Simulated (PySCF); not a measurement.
Screening by computed properties: pick the candidate that meets the target.

Species are written as SMILES; each is one conformer at its optimised geometry, gas phase, non-relativistic unless stated; the electronic structure was computed with PySCF and density fitting.

The conformers computed, where there is a choice (atom-mapped SMILES and torsion angles):
- `[CH2:1]=[C:2]1[SiH2:3][O:4][Si@@:5]1([CH3:6])[SiH2:7][Cl:8]`: O4–Si5–Si7–Cl8 -164°
- `[CH3:1][S:2][SiH2:3][O:4][C:5]([CH3:6])=[O:7]`: C1–S2–Si3–O4 180°, S2–Si3–O4–C5 180°, Si3–O4–C5–C6 180°
- `[CH3:1][O:2][C:3]([CH3:4])([CH3:5])[CH2:6][O:7][CH2:8][F:9]`: C1–O2–C3–C4 -170°, O2–C3–C6–O7 -79°, C3–C6–O7–C8 -178°, C6–O7–C8–F9 68°
- `[CH3:1][C:2](=[O:3])[c:4]1[cH:5][n:6]([CH3:7])[cH:8][p:9]1`: C1–C2–C4–C5 180°
- `[CH:1]#[C:2][Si@H:3](/[CH:4]=[CH:5]\[CH3:6])[NH:7][CH3:8]`: C2–Si3–C4–C5 176°, C2–Si3–N7–C8 -60°

Question: Wanted: HOMO energy above -7.1 eV (PBE0/pcSseg-1) and smallest rotational constant below 0.6 GHz (GFN2-xTB), at GFN2-xTB geometries. Which candidate meets both?
A. `Fc1ccc(Cl)c2ccccc12`
B. `C(C(OC)(C)C)OCF`
C. `C=C1[SiH2]O[Si@@]1(C)[SiH2]Cl`
D. `CS[SiH2]OC(C)=O`

Answer: A. Computed values:
```csv
species,HOMO energy,smallest rotational constant
C=C1[SiH2]O[Si@@]1(C)[SiH2]Cl,-7.56 eV,0.557 GHz
C(C(OC)(C)C)OCF,-7.20 eV,0.820 GHz
CS[SiH2]OC(C)=O,-6.99 eV,0.719 GHz
Fc1ccc(Cl)c2ccccc12,-6.54 eV,0.470 GHz
```

Question: Wanted: dipole moment between 1.7 D and 3 D (PBE0/pcSseg-1) and HOMO–LUMO gap above 5.3 eV (PBE0/pcSseg-1), at GFN2-xTB geometries. Which candidate meets both?
A. `Fc1ccc(Cl)c2ccccc12`
B. `C=C1C(C)=CC2=C1C=C(F)C=C2`
C. `COC(C)(C)COCF`
D. `CC(=O)c1cn(C)cp1`
E. `C=C1[Si@@](C)(O[SiH2]1)[SiH2]Cl`
F. `C#C[Si@H](/C=C\C)NC`

Answer: E. Computed values:
```
                        species  dipole moment  HOMO–LUMO gap
            Fc1ccc(Cl)c2ccccc12         0.65 D        4.92 eV
                  COC(C)(C)COCF         0.81 D        8.68 eV
            C#C[Si@H](/C=C\C)NC         1.21 D        6.29 eV
C=C1[Si@@](C)(O[SiH2]1)[SiH2]Cl         2.15 D        6.42 eV
      C=C1C(C)=CC2=C1C=C(F)C=C2         2.39 D        4.25 eV
               CC(=O)c1cn(C)cp1         4.60 D        5.59 eV
```

Timing: 7 timed runs behind this (PBE0/pcSseg-1 NMR shielding; inputs of 15 to 22 atoms) took 25 to 87 s of wall time each (median 54 s), on one thread of various Arm Neoverse and Intel Xeon processors (where recorded). Some hosts were shared, so the times are rough.
